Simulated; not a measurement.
PBE against CCSD(T) for [GeH2]+. Each level is taken at its own relaxed geometries (where no basis is named, def2-TZVP; correlated levels with the program's default frozen cores; DFT functionals carry a dispersion term only where D3 is named; B3LYP without a tag has the VWN-RPA local term).

The structure compared is the lowest at CCSD(T) among those that both levels reach and that pass the checks made (modes over 15 cm⁻¹, clear bonding, no singlet with degenerate open orbitals and, where defined, T1 under 0.022 for singlets or 0.03 for open shells and <S²> within 0.1 of the pure value). Its geometry at PBE:

```xyz
3

Ge     0.0093    -0.0008     0.5184
H     -0.0146    -1.3641    -0.2611
H      0.0052     1.3649    -0.2572
```
Charge +1, spin multiplicity 2.

| quantity | B3LYP/6-31G* | LDA/6-31G* | PBE | r2SCAN | B3LYP (VWN5) | PBE0 | CCSD(T) |
|---|---|---|---|---|---|---|---|
| mean Ge–H bond of the doublet (Å) | 1.571 | 1.579 | 1.571 | 1.548 | 1.560 | 1.552 | ___ |
| highest mode of the doublet (cm⁻¹) | 2033 | 1986 | 2012 | 2112 | 2056 | 2114 | ___ |
| harmonic zero-point energy of the doublet (kcal/mol) | 6.85 | 6.66 | 6.74 | 7.08 | 6.91 | 7.09 | ___ |

Task: Estimate the withheld CCSD(T) values from the levels shown.

Result: 
- mean Ge–H bond of the doublet (Å), CCSD(T): 1.545
- highest mode of the doublet (cm⁻¹), CCSD(T): 2146
- harmonic zero-point energy of the doublet (kcal/mol), CCSD(T): 7.19

PBE − CCSD(T): mean Ge–H bond of the doublet (Å) +0.026; highest mode of the doublet (cm⁻¹) -134; harmonic zero-point energy of the doublet (kcal/mol) -0.45.

Open shells are unrestricted. CCSD(T) started from a stationary point reached with PBE0/def2-TZVP. Only some starts were tried; other isomers or loose complexes may lie lower. Multiplicity 4 is left out (unconverged or unlike at the two levels, or too high above the lowest end found). Modes are matched by rank, not by symmetry. The multiplicity alone is fixed; the levels may sit in different spatial states. 

CCSD(T) is a level with limits of its own, so these are differences from it and not errors. Atoms up to krypton are treated without relativity. Differences are taken before rounding.
Like structures have the same bonds, angles within 12° and torsions within 30°; open shells and d-metal species must also agree within 0.045 Å and 12 % in the top mode, and such a diatomic may not be both longer by over 0.015 Å and stiffer by over 3 % at one level, to screen out the grossest mismatches of electronic state.
Bonds are judged by distance (1.2 times the sum of covalent radii, 1.32 for bridging hydrogen, 1.5 where pieces are held stiffly; atoms across a flat four-ring of two O, N, S or halogen bridges, and doubly bridged s-block atoms, are not joined).
